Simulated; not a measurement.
Tc II, configuration [Kr] 4d6 (not the ground configuration).

Method: Dirac Kohn-Sham, XLYP, spin-unpolarised, spherical densities, finite nucleus; open shells fill j = l - 1/2 first; Fermi nuclear charge, rms radius 4.4112 fm; computed with a radial shooting solver on a logarithmic mesh with Libxc functionals.

Energy parts (eV):
part                       energy
total                 -116654.872
kinetic                121178.077
electron-nucleus      -281688.784
Hartree                 47378.740
exchange-correlation    -3522.904

Orbitals (lengths in bohr, moments of r in powers of bohr):
| orbital | occ. | eigenvalue (eV) | <r^4> |
|---|---|---|---|
| 1s1/2 | 2 | -20867.56 | 6.516e-06 |
| 2s1/2 | 2 | -2979.616 | 0.001195 |
| 2p1/2 | 2 | -2748.178 | 0.0007904 |
| 2p3/2 | 4 | -2629.829 | 0.0008899 |
| 3s1/2 | 2 | -521.8227 | 0.06043 |
| 3p1/2 | 2 | -432.8782 | 0.06197 |
| 3p3/2 | 4 | -413.0936 | 0.06835 |
| 3d3/2 | 4 | -255.6425 | 0.06906 |
| 3d5/2 | 6 | -251.8397 | 0.07128 |
| 4s1/2 | 2 | -77.3107 | 2.479 |
| 4p1/2 | 2 | -51.4448 | 3.810 |
| 4p3/2 | 4 | -48.5219 | 4.255 |
| 4d3/2 | 4 | -11.5745 | 30.73 |
| 4d5/2 | 2 | -11.3059 | 32.54 |

The highest occupied level is 4d5/2 at -11.306 eV. The density falls to 0.001 e/bohr^3 at r = 3.94 bohr. Summed over all electrons, <r^2> = 38.87 bohr^2, which gives a Langevin (diamagnetic) susceptibility term of -30.8 x 10^-6 cm^3/mol.

The calculation behind this needed 0.16 s on one thread of Arm Neoverse N1. The host was shared with other jobs.
